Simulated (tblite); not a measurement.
C6H3ClF (doublet state).
Bonds: F1–C2, C2–C3 (aromatic), C3–C4 (aromatic), C4–C5 (aromatic), C5–C6 (aromatic), C6–C7 (aromatic), C7–Cl8, C2–C7 (aromatic). Hydrogens: H9 on C3; H10 on C4; H11 on C5.

Computed geometry: GFN2-xTB, gas phase. This method treats the open shell by occupation alone, without spin polarisation.

Give the optimised bond lengths and angles.

| bond | length (Å) | order |
| --- | --- | --- |
| F1–C2 | 1.342 | single |
| C2–C3 | 1.383 | aromatic |
| C3–C4 | 1.383 | aromatic |
| C4–C5 | 1.395 | aromatic |
| C5–C6 | 1.360 | aromatic |
| C6–C7 | 1.364 | aromatic |
| C7–Cl8 | 1.725 | single |
| C2–C7 | 1.401 | aromatic |
| C3–H9 | 1.079 | single |
| C4–H10 | 1.079 | single |
| C5–H11 | 1.078 | single |

Orders are formal, as drawn. A selection of angles:
| angle | degrees |
| --- | --- |
| F1–C2–C3 | 119.4 |
| F1–C2–C7 | 119.6 |
| C3–C2–C7 | 120.9 |
| C2–C3–C4 | 120.1 |
| C3–C4–C5 | 120.0 |
| C4–C5–C6 | 117.3 |
| C5–C6–C7 | 125.5 |
| C6–C7–Cl8 | 123.7 |
| C2–C7–C6 | 116.1 |
| C2–C7–Cl8 | 120.2 |

The 8 heavy atoms lie in one plane (0.001 Å rms). C5 (carbon bonded to 2 C and H) is planar (angles 121.8°, 120.8° and 117.3°, sum 360.0°, 0.00 Å off the plane of its three neighbours). C7 (carbon bonded to 2 C and Cl) is planar (angles 123.7°, 120.2° and 116.1°, sum 360.0°, 0.00 Å off the plane of its three neighbours). C3 (carbon bonded to 2 C and H) is planar (angles 121.3°, 120.1° and 118.6°, sum 360.0°, 0.00 Å off the plane of its three neighbours). The 6-membered ring C2–C3–C4–C5–C6–C7 has internal angles of 116.1° to 125.5° (sum 720°, against 720° for a flat polygon); it is planar, 0.00 Å rms from its mean plane, widest ring torsion 0°. The 6 C–C bonds span 1.360 Å (C5–C6, aromatic) to 1.401 Å (C2–C7, aromatic), a spread of 0.041 Å. C2 (carbon bonded to 2 C and F) is planar (angles 120.9°, 119.6° and 119.4°, sum 360.0°, 0.00 Å off the plane of its three neighbours).

Point group: Cs (every atom within 0.08 Å of its image). Its GFN2-xTB frequencies are all real (lowest 134 cm⁻¹).

Wall time of the runs with 11 atoms in the input: GFN2-xTB geometry optimisation, 0.31 s; GFN2-xTB harmonic vibrations run, 0.87 s. They ran on one thread of Intel Xeon at 2.5 GHz. Each time covers all that its run computed. The hosts were shared, so the times are rough.
